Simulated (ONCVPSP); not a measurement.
# What one change does to a pseudopotential (radium, ONCV)

* Element: radium (Ra)
* Generator: ONCVPSP 4.0.1
* Type: optimised norm-conserving Vanderbilt (ONCV)
* Functional: PBE
* Relativity: scalar-relativistic
* Frozen core: [Xe] 4f14 5d10
* Valence charge: 10
* Reference configuration: 6s2 6p6 7s2
* Partial waves: 6s+7s: rc 2.55 bohr, ncon 4, nbas 7, qcut 4.5 1/bohr, 2 projectors; 6p: rc 3.10 bohr, ncon 5, nbas 8, qcut 3.6 1/bohr, 1 projector; d scattering state at 0.03 Ha: rc 2.75 bohr, ncon 3, nbas 7, qcut 3.8 1/bohr, 1 projector
* Local potential: polynomial inside 2.00 bohr (lpopt 5, dvloc0 0 Ha)
* Core correction: polynomial model core, fcfact 0.75

In the d channel the program set the typed energies aside and used 0.050 Ha.

Change: core correction none.

Cutoffs: the cutoffs (Ha) at which the residual kinetic energy of the hardest occupied pseudo-wave falls to 1 and 0.1 mHa per electron; they do not see the model core or the augmentation charge, which bear on the density cutoff. Errors are all-electron minus pseudo energies relative to the spin-unpolarised reference configuration.

Question: What does the change do?

Answer: The potential gets neither clearly harder nor softer (7.5 Ha and 9.1 Ha → 7.5 Ha and 9.1 Ha); of the 4 tests that both files solve, the error grows in 0 and shrinks in 3 by more than 15 % and 0.3 meV (median size 1.9 → 0.6 meV); neither file shows a bound ghost.

| quantity | base | changed |
| --- | --- | --- |
| cutoff, loose | 7.5 Ha | 7.5 Ha |
| cutoff, tight | 9.1 Ha | 9.1 Ha |
| bound ghosts | none | none |
| GHOST(+) flags under 300 eV | s at 64.2 eV | s at 64.2 eV |
| error for 6s2 6p6 7s1, meV [ΔE 5.45 eV] | -0.9 | -0.6 |
| error for 6s2 6p6 7s0, meV [ΔE 15.59 eV] | -2.9 | +0.6 |
| error for 6s2 6p6 7s1.5, meV [ΔE 2.17 eV] | -0.4 | -0.3 |
| error for 6s2 6p6 6d1 7s1, meV [ΔE 1.98 eV] | -3.6 | -2.7 |
| s: phases at 2.59 bohr within 0.05 rad from the reference energy up to (Ha; the scan ends near 5) | 2.2 | 2.2 |
| p: phases at 3.15 bohr within 0.05 rad from the reference energy up to (Ha; the scan ends near 5) | 0.0 | 0.0 |
| d: phases at 2.80 bohr within 0.05 rad from the reference energy up to (Ha; the scan ends near 5) | 1.1 | 1.1 |

Of two timed runs behind this, the shorter took 3.8 s of wall time and the longer 4.1 s, on one thread (processor not recorded).
